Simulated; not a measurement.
Valence configurations of Hs+ (all share [Rn]). All-electron calculation, Dirac Kohn-Sham, PBEsol, spin-unpolarised, spherical densities, finite nucleus; open shells are shared between the two j in proportion to 2j + 1; Fermi nuclear charge, rms radius 5.97 fm (estimated from 0.836 A^(1/3) + 0.57 fm). Program: a radial shooting solver on a logarithmic mesh with Libxc functionals. Energies are relative to 5f14 6d5 7s2; eigenvalues in eV.

valence               E (eV)  e(5f5/2)  e(5f7/2)  e(6d3/2)  e(6d5/2)  e(7p1/2)
5f14 6d5 7s2           0.000   -54.776   -50.281   -15.523   -13.377         -
5f14 6d3 7s2 7p2      16.260   -62.487   -57.979   -21.146   -18.672   -12.448
5f14 6d4.5 7s2 7p0.5   3.511   -56.687   -52.189   -16.945   -14.717   -10.244
5f13 6d6 7s2          40.393   -60.877   -56.246   -16.829   -14.459         -
5f12 6d6 7s2 7p1      95.231   -71.064   -66.294   -21.174   -18.418   -11.474
5f11 6d6 7s2 7p2      158.90   -81.482   -76.569   -25.625   -22.486   -13.222
5f14 6d6 7s1           1.714   -52.986   -48.494   -14.388   -12.339         -
5f14 6d5.5 7s1.5       0.806   -53.866   -49.372   -14.947   -12.850         -
5f14 6d4 7s1 7p2      16.370   -60.454   -55.951   -19.889   -17.516   -11.965
5f12 6d6 7s1 7p2      104.85   -72.925   -68.153   -22.775   -19.962   -12.476

NIST lists [Rn] 5f14 6d5 7s2 as the ground configuration; this level of theory agrees among the configurations tried. The energies are those of spherical spin-averaged densities, not of single terms.

Cost: 10 timed runs behind this took 0.27 to 0.29 s of wall time each (median 0.28 s), on one thread (processor not recorded).
